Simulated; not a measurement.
Pm4+, 57 electrons, occupied as [Kr] 4d10 4f4 5s2 5p5 (not the ground configuration).

Method: Dirac Kohn-Sham, PBE, spin-unpolarised, spherical densities, point nucleus; open shells fill j = l - 1/2 first; computed with a radial shooting solver on a logarithmic mesh with Libxc functionals.

Energy parts (Ry):
total: -20047.4118
kinetic: 21681.5473
electron-nucleus: -48866.0302
Hartree: 7593.4956
exchange-correlation: -456.4245

Orbitals (lengths in bohr, moments of r in powers of bohr; <r^-3> diverges for s and p1/2):
| orbital | occ. | eigenvalue (Ry) | <r^2> | <r^-3> | <1/r> | small-component weight |
|---|---|---|---|---|---|---|
| 1s1/2 | 2 | -3309.406 | 0.0007316 | - | 67.44 | 5.13e-02 |
| 2s1/2 | 2 | -540.6350 | 0.01150 | - | 15.99 | 1.12e-02 |
| 2p1/2 | 2 | -512.1069 | 0.008390 | - | 15.97 | 1.13e-02 |
| 2p3/2 | 4 | -470.9309 | 0.009638 | 8409 | 14.30 | 1.05e-02 |
| 3s1/2 | 2 | -120.5585 | 0.07745 | - | 5.804 | 3.50e-03 |
| 3p1/2 | 2 | -108.3370 | 0.07255 | - | 5.718 | 3.45e-03 |
| 3p3/2 | 4 | -100.0578 | 0.07983 | 1742 | 5.297 | 3.24e-03 |
| 3d3/2 | 4 | -78.83386 | 0.06449 | 289.3 | 5.168 | 3.12e-03 |
| 3d5/2 | 6 | -77.04010 | 0.06653 | 260.2 | 5.062 | 3.06e-03 |
| 4s1/2 | 2 | -26.66036 | 0.3957 | - | 2.418 | 1.10e-03 |
| 4p1/2 | 2 | -22.00720 | 0.4192 | - | 2.313 | 1.03e-03 |
| 4p3/2 | 4 | -20.19253 | 0.4588 | 382.8 | 2.172 | 9.58e-04 |
| 4d3/2 | 4 | -12.53663 | 0.5346 | 53.49 | 1.956 | 8.04e-04 |
| 4d5/2 | 6 | -12.21236 | 0.5502 | 47.57 | 1.921 | 7.85e-04 |
| 5s1/2 | 2 | -6.08545 | 2.154 | - | 0.9605 | 2.53e-04 |
| 5p1/2 | 2 | -4.75827 | 2.615 | - | 0.8640 | 2.09e-04 |
| 5p3/2 | 3 | -4.47334 | 2.860 | 60.04 | 0.8186 | 1.93e-04 |
| 4f5/2 | 4 | -3.39419 | 1.046 | 6.402 | 1.416 | 4.55e-04 |
| 4f7/2 | 0 | -3.35433 | 1.066 | 6.215 | 1.403 | 4.49e-04 |
| 5d3/2 | 0 | -2.63644 | 4.791 | 5.702 | 0.6239 | 1.18e-04 |
| 5d5/2 | 0 | -2.60221 | 4.910 | 5.085 | 0.6153 | 1.15e-04 |
| 6s1/2 | 0 | -2.23048 | 9.916 | - | 0.4346 | 6.96e-05 |

The highest occupied level is 4f5/2 at -46.180 eV. The density falls to 0.001 e/bohr^3 at r = 3.20 bohr.

The run behind this took 0.1 s on one thread (processor not recorded).
